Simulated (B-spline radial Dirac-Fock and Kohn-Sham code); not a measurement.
Radiative decay of the 3d5/2 hole in Rf⁶⁺

System: rutherfordium as Rf⁶⁺ in the configuration [Rn] 5f12 (tabulated as the ground configuration, which this calculation does not bear out).

These are calculated numbers from an atomic code on a B-spline grid; the model is one-electron (LDA, Dirac) transition rates at Dirac-Fock energies.

```tsv
line	multipole	energy (eV)	width (meV)	share (%)
M5-N3	E1	3436.9	9.09	2.43
M5-N6	E1	–	15.7	4.20
M5-N7	E1	–	308	82.4
M5-O3	E1	4689.4	2.32	0.620
M5-P3	E1	5002.7	0.443	0.118
M5-O6	E1	5003.3	1.84	0.492
M5-O7	E1	5006.7	36.1	9.66
```

The listed lines hold 100.0 % of the radiative rate. A dash stands for an energy that rests on an unreliable hole state. The radiative width is 0.374 eV in the length form and 0.375 eV in the velocity form; the two differ because the transition energies are not eigenvalue differences of the potential that gave the orbitals.
